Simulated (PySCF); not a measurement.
**`CBr`: ΔSCF against reference XPS values**

Measured values to reproduce (core binding energies): C 1s of C1 292.06 eV [1]; C 1s of C1 292.06 eV [2]. Sources and the comparison follow the method.

Compound: CH₃Br.
Cartesian coordinates in Å at the PBE0-D3(BJ)/def2-SVP level; atoms count from 1:
```
atom  x, y, z in Å
C1    -0.158   -0.061   -0.018
Br2    1.723    0.360    0.044
H3    -0.297   -0.934   -0.665
H4    -0.694    0.805   -0.423
H5    -0.499   -0.280    1.000
```

Theory: PySCF 2.14.0, delta-SCF UKS SCAN, pcX-2 on the ionised atom, pcseg-1 elsewhere, spin-free X2C. Each binding energy is the total energy of the core-ionised species, with the hole localised on one atom, minus that of the ground state; both are solved self-consistently, so orbital relaxation is included.

| atom | environment | level | this calculation (eV) | reference (eV) | difference (eV) | source |
| --- | --- | --- | --- | --- | --- | --- |
| C1 | sp3 C–Br carbon | C 1s | 292.17 | 292.06 | +0.11 | [1] |
| C1 | sp3 C–Br carbon | C 1s | 292.17 | 292.06 | +0.11 | [2] |

[1] measured, gas; Thomas, Saethre, Boerve, Bozek, Huttula, Kukk, J. Phys. Chem. A 2004, 108, 4983 (carbon 1s photoelectron spectroscopy of halomethanes) Note: vertical.
[2] measured, gas; Wang, Chong, Molecules 2025, 30, 2887 (The role of exchange energy in modeling core-electron binding energies of strongly polar bonds) Note: vertical.

Question: How well does this level of theory reproduce the measurements here?

Answer: The one measured value differs by +0.11 eV, too little evidence for a typical error. The calculation is vertical and has no vibrational structure, and measured positions depend on the energy calibration.

No level of bromine is listed. Geometry: PBE0-D3(BJ)/def2-SVP; no solvent, vibrations or thermal averaging.

On an AMD EPYC 9R45 with one thread, shared host with 96 logical CPUs at a one-minute load of 19, this took 0.76 s and 0.31 GiB of memory at its peak.
